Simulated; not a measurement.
Reactions of `[CH3][GaH][Cl]`.

Computed with an electronic-structure code on PBE0-D4/def2-TZVP structures; ΔE is electronic, products minus reactants. CCSD(T)/CBS adds triple-zeta CCSD(T) − MP2 to the extrapolated MP2 energy (def2 sets, frozen cores). This one scheme is used for every species, atoms too. DFT in def2-TZVPP. Open shells (•) are unrestricted, without spin–orbit coupling. For Br, Ga outer-core shells are correlated without core-valence functions, so the limit isn't a true one: a few kJ/mol of doubt a bond, and 10 to 20 or more in all where bonds break to atoms. Scalar relativity is left out up to krypton. One conformer a species, not always the lowest. Close contacts that the SMILES don't draw, and that count in the energies: S···Ga 2.84 Å in `[CH3][GaH][SiH2]S`.

```json
{"reaction": "`[CH3][GaH][Cl]` + `CNC(C)C` → `C[CH](C)[Ga]([CH3])[Cl]` + CH₃NH₂", "PBE-D4 (kcal/mol)": "-8.5", "MP2/CBS(def2) (kcal/mol)": "-10.9", "ωB97X-V (kcal/mol)": "-6.7", "CCSD/CBS(def2) (kcal/mol)": "-9.3", "CCSD(T)/CBS(def2) (kcal/mol)": "-9.6"}
{"reaction": "`[CH3][GaH][Cl]` + `CC` → `C[CH2][GaH][Cl]` + CH₄", "PBE-D4 (kcal/mol)": "1.0", "MP2/CBS(def2) (kcal/mol)": "0.7", "ωB97X-V (kcal/mol)": "1.6", "CCSD/CBS(def2) (kcal/mol)": "1.2", "CCSD(T)/CBS(def2) (kcal/mol)": "0.9"}
{"reaction": "`[CH3][GaH][Cl]` + H₂S → `[CH3][GaH][SH]` + HCl", "PBE-D4 (kcal/mol)": "6.2", "MP2/CBS(def2) (kcal/mol)": "6.8", "ωB97X-V (kcal/mol)": "8.1", "CCSD/CBS(def2) (kcal/mol)": "7.5", "CCSD(T)/CBS(def2) (kcal/mol)": "6.9"}
{"reaction": "`[CH3][GaH][Cl]` + `CCNC` → `CC[N](C)[GaH][Cl]` + CH₄", "PBE-D4 (kcal/mol)": "-14.0", "MP2/CBS(def2) (kcal/mol)": "-16.0", "ωB97X-V (kcal/mol)": "-13.5", "CCSD/CBS(def2) (kcal/mol)": "-14.1", "CCSD(T)/CBS(def2) (kcal/mol)": "-15.1"}
{"reaction": "`[CH3][GaH][Cl]` + HBr → `CBr` + `[Cl][GaH2]`", "PBE-D4 (kcal/mol)": "13.0", "MP2/CBS(def2) (kcal/mol)": "15.1", "ωB97X-V (kcal/mol)": "12.6", "CCSD/CBS(def2) (kcal/mol)": "14.2", "CCSD(T)/CBS(def2) (kcal/mol)": "14.4"}
{"reaction": "`[CH3][GaH][Cl]` + CH₃OH → `C[O][GaH][CH3]` + HCl", "PBE-D4 (kcal/mol)": "15.7", "MP2/CBS(def2) (kcal/mol)": "16.0", "ωB97X-V (kcal/mol)": "16.3", "CCSD/CBS(def2) (kcal/mol)": "16.4", "CCSD(T)/CBS(def2) (kcal/mol)": "15.7"}
{"reaction": "`[CH3][GaH][Cl]` + `[SiH3]S` → `[CH3][GaH][SiH2]S` + HCl", "PBE-D4 (kcal/mol)": "24.4", "MP2/CBS(def2) (kcal/mol)": "30.1", "ωB97X-V (kcal/mol)": "31.0", "CCSD/CBS(def2) (kcal/mol)": "30.6", "CCSD(T)/CBS(def2) (kcal/mol)": "29.0"}
{"reaction": "`[CH3][GaH][Cl]` → `[CH3][Ga][Cl]`• + H•", "PBE-D4 (kcal/mol)": "77.5", "MP2/CBS(def2) (kcal/mol)": "83.0", "ωB97X-V (kcal/mol)": "83.9", "CCSD/CBS(def2) (kcal/mol)": "85.0", "CCSD(T)/CBS(def2) (kcal/mol)": "85.0"}
{"reaction": "`[CH3][GaH][Cl]` + `[SiH3]`• → `[CH3][Ga][Cl]`• + SiH₄", "PBE-D4 (kcal/mol)": "-13.8", "MP2/CBS(def2) (kcal/mol)": "-11.8", "ωB97X-V (kcal/mol)": "-13.1", "CCSD/CBS(def2) (kcal/mol)": "-12.1", "CCSD(T)/CBS(def2) (kcal/mol)": "-12.3"}
{"reaction": "`[CH3][GaH][Cl]` + `[OH]`• → `[CH3][Ga][Cl]`• + H₂O", "PBE-D4 (kcal/mol)": "-46.3", "MP2/CBS(def2) (kcal/mol)": "-47.1", "ωB97X-V (kcal/mol)": "-38.6", "CCSD/CBS(def2) (kcal/mol)": "-40.0", "CCSD(T)/CBS(def2) (kcal/mol)": "-41.6"}
```

Largest T1 diagnostic: 0.015, for `[SiH3]`•.

Wall-clock times of runs on species here (2 to 16 atoms): PBE0-D4/def2-TZVPP single point (24 runs), 0.2 to 11 s each on 2 to 4 threads, plus one NVIDIA H100 GPU for 2 of the runs; PBE-D4/def2-TZVPP single point (24 runs), 0.2 to 13 s each on 2 to 4 threads, plus one NVIDIA H100 GPU for 2 of the runs; wB97X-V/def2-TZVPP single point (24 runs), 0.45 to 17 s each on 2 to 4 threads, plus one NVIDIA H100 GPU for 2 of the runs; CCSD(T)/def2-TZVPP single point (24 runs), 0.25 s to 9.6 min each on 2 to 4 threads, plus one NVIDIA H100 GPU for 2 of the runs; PBE0-D4/def2-TZVP relaxation (24 runs), 0.6 to 80 s each on 2 to 4 threads, plus one NVIDIA H100 GPU for 2 of the runs; PBE0-D4/def2-TZVP vibrational analysis (22 runs), 0.8 s to 3.5 min each on 2 to 4 threads, plus one NVIDIA H100 GPU for one of the runs. They ran on AMD EPYC 7R13 or Arm Neoverse V2 (where recorded). Some hosts and some GPUs were shared, and the program was a development build.
